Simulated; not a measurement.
Species: Sn+. Configuration: [Kr] 4d9.5 5s2 5p1 6p0.5 (fractional occupations, a model configuration).

All-electron calculation, Dirac Kohn-Sham, PBEsol, spin-unpolarised, spherical densities, point nucleus; open shells are shared between the two j in proportion to 2j + 1. Program: a radial shooting solver on a logarithmic mesh with Libxc functionals.

Energy parts (eV):
part                       energy
total                 -168040.864
kinetic                176937.702
electron-nucleus      -407327.296
Hartree                 66755.103
exchange-correlation    -4406.373

Orbitals (lengths in bohr, moments of r in powers of bohr; r(max) is where P^2 peaks):
| orbital | occ. | eigenvalue (eV) | <r^2> | r(max) | <r> | <r^4> | small-component weight |
|---|---|---|---|---|---|---|---|
| 1s1/2 | 2 | -28994.58 | 0.001143 | 0.01878 | 0.02906 | 3.410e-06 | 3.37e-02 |
| 2s1/2 | 2 | -4388.679 | 0.01853 | 0.1063 | 0.1252 | 0.0005920 | 7.13e-03 |
| 2p1/2 | 2 | -4100.902 | 0.01377 | 0.08181 | 0.1058 | 0.0003815 | 7.16e-03 |
| 2p3/2 | 4 | -3870.453 | 0.01507 | 0.08633 | 0.1112 | 0.0004484 | 6.83e-03 |
| 3s1/2 | 2 | -858.4856 | 0.1318 | 0.3079 | 0.3393 | 0.02653 | 2.06e-03 |
| 3p1/2 | 2 | -741.5935 | 0.1266 | 0.2942 | 0.3300 | 0.02573 | 2.01e-03 |
| 3p3/2 | 4 | -699.5080 | 0.1352 | 0.3045 | 0.3412 | 0.02921 | 1.92e-03 |
| 3d3/2 | 4 | -492.7723 | 0.1161 | 0.2492 | 0.3126 | 0.02494 | 1.80e-03 |
| 3d5/2 | 6 | -484.0806 | 0.1186 | 0.2522 | 0.3161 | 0.02596 | 1.78e-03 |
| 4s1/2 | 2 | -147.8012 | 0.7550 | 0.7451 | 0.8168 | 0.8485 | 5.60e-04 |
| 4p1/2 | 2 | -108.8226 | 0.8502 | 0.7707 | 0.8626 | 1.118 | 5.00e-04 |
| 4p3/2 | 4 | -101.1662 | 0.9091 | 0.7953 | 0.8920 | 1.281 | 4.73e-04 |
| 4d3/2 | 3.8 | -39.9685 | 1.359 | 0.8773 | 1.072 | 3.336 | 3.31e-04 |
| 4d5/2 | 5.7 | -38.8923 | 1.394 | 0.8867 | 1.085 | 3.517 | 3.24e-04 |
| 5s1/2 | 2 | -21.1170 | 5.531 | 1.935 | 2.214 | 46.52 | 8.70e-05 |
| 5p1/2 | 0.333333 | -13.3159 | 7.952 | 2.255 | 2.642 | 100.6 | 6.05e-05 |
| 5p3/2 | 0.666667 | -12.6190 | 8.529 | 2.337 | 2.737 | 115.7 | 5.66e-05 |
| 6p1/2 | 0.166667 | -4.0180 | 55.88 | 6.654 | 7.097 | 4371 | 1.01e-05 |
| 6p3/2 | 0.333333 | -3.9219 | 58.09 | 6.802 | 7.238 | 4708 | 9.88e-06 |

The highest occupied level is 6p3/2 at -3.922 eV. The density falls to 0.001 e/bohr^3 at r = 4.10 bohr.

Run time: the run behind this took 0.17 s of wall time on one thread (processor not recorded).
